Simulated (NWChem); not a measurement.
```json
[
 {"": "A", "SMILES": "[W](=[NH])([OH])(=[O])[F]", "formula": "WNH2O2F", "geometry optimised at": "PBE-D3(BJ)/def2-SVP"},
 {"": "B", "SMILES": "[NH2][Ge][SiH3]", "formula": "GeSiNH5, singlet", "geometry optimised at": "PBE0/def2-SVP"},
 {"": "C", "SMILES": "[S]=[W]([F])([F])=[NH]", "formula": "WNHSF2", "geometry optimised at": "PBE0/def2-SVP"},
 {"": "D", "SMILES": "F/C(Br)=C\\Cl", "formula": "C2HBrClF", "geometry optimised at": "PBE-D3(BJ)/def2-SVP"}
]
```

### Question
Rank by dipole moment, lowest first, as NWChem gives it at B3LYP/def2-SVP; def2 core potentials past Kr. Flexible species stand in one conformer each, which need not be the lowest.

### Answer
D (1.29 D), C (1.79 D), B (2.15 D), A (3.26 D)
